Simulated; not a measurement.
Harmonic frequencies (cm⁻¹) at PBE0-D4/def2-TZVP from the program: 106, 166, 311, 317, 380, 632, 798, 836, 925, 1009, 1018, 1037, 1093, 1198, 1246, 1340, 1437, 1624, 2561, 2571, 2647, 2655, 3109, 3196.

Q: Which molecule is it?
A. `BBC=C`
B. `CC1BB1`
C. `BB1CC1`
D. `BC(B)=C`

A: D.

Wall times of runs on species here: PBE0-D4/def2-TZVP vibrational analysis (4 runs), 78 s to 2 min each. They ran on 2 threads of various AMD EPYC and Arm Neoverse processors. Shared hosts; development build.
